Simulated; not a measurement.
`N=C(Br)CO` and `N=C(S)CO` differ in one atom or group.

PBE0-D4/def2-TZVP geometries, multiplicity 1. Each molecule was computed in one conformer, which needn't be the lowest.

Scalar relativity is left out up to krypton.

```
                                          property  `N=C(Br)CO`
    size of the dipole moment (PBE/def2-TZVPP) / D         1.43
             HOMO–LUMO gap (B3LYP/def2-TZVPP) / eV         6.88
                 LUMO energy (PBE/def2-TZVPP) / eV        -1.88
              HOMO–LUMO gap (PBE0/def2-TZVPP) / eV         7.39
               HOMO energy (B3LYP/def2-TZVPP) / eV        -7.94
size of the dipole moment (ωB97M-V/def2-TZVPP) / D         1.63
```

(1) What does the change do to each property? (Best estimate.)

Answers

(1) Computed: 
| property | `N=C(S)CO` | shift |
| --- | --- | --- |
| size of the dipole moment (PBE/def2-TZVPP) / D | 1.13 | -0.30 |
| HOMO–LUMO gap (B3LYP/def2-TZVPP) / eV | 6.44 | -0.44 |
| LUMO energy (PBE/def2-TZVPP) / eV | -1.47 | 0.41 |
| HOMO–LUMO gap (PBE0/def2-TZVPP) / eV | 6.92 | -0.47 |
| HOMO energy (B3LYP/def2-TZVPP) / eV | -7.15 | 0.79 |
| size of the dipole moment (ωB97M-V/def2-TZVPP) / D | 1.12 | -0.51 |

With PBE0 the HOMO rises by 0.83 eV and the LUMO rises by 0.36 eV, so the gap narrows by about 0.47 eV. PBE moves the HOMO by 0.34 eV and ωB97M-V by 1.08 eV. Dipoles are sizes alone; their direction can turn.

B3LYP here is the variant with VWN-RPA as its local correlation; programs differ in this.

Spin–orbit coupling is left out; it splits and shifts lone-pair levels of the heavy atoms by tenths of an eV.

Positive LUMOs are unbound, so they and the gaps depend on the basis.

Wall-clock times of runs on species here (9 to 10 atoms): PBE0-D4/def2-TZVPP single point (2 runs), 2.4 to 3.3 s each; wB97M-V/def2-TZVPP single point (2 runs), 9 to 12 s each; B97M-V/def2-TZVPP single point, 11 s; PBE0-D4/def2-TZVP relaxation (2 runs), 28 to 29 s each; PBE0-D4/def2-TZVP vibrational analysis, 2.5 min. They ran on 4 threads of Arm Neoverse V1. The hosts were shared, so the times are rough. The program was a development build.
